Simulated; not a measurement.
Task: The mean radii <r> (bohr) of the occupied orbitals of an atom or ion are listed with their occupations. Calculated with a radial shooting solver on a logarithmic mesh with Libxc functionals: non-relativistic Kohn-Sham, LDA (Slater exchange, Perdew-Wang correlation), spin-unpolarised, spherical densities, point nucleus.

orbital  occ.      <r>
1s          2  0.01426
2s          2  0.05935
2p          6  0.04996
3s          2   0.1462
3p          6   0.1381
3d         10   0.1190
4s          2   0.3044
4p          6   0.3017
4d         10   0.2935
4f         14   0.2728
5s          2   0.6045
5p          6   0.6220
5d         10   0.6666
6s          2    1.332
5f         14   0.8161
6p          6    1.476
6d          4    2.157
7s          2    3.796

Name the element and its charge.

Result: Z = 106, seaborgium, charge 0: Sg in [Rn] 5f14 6d4 7s2. The 1s radius gives Z: for a bare nucleus <r> = 1.5/Z, 0.01415 bohr for Z = 106, and screening makes it slightly larger (0.01426 here). The occupations add up to 106, and the charge is Z minus that.

Cost: the run behind this needed 1.5 s on one thread (processor not recorded).
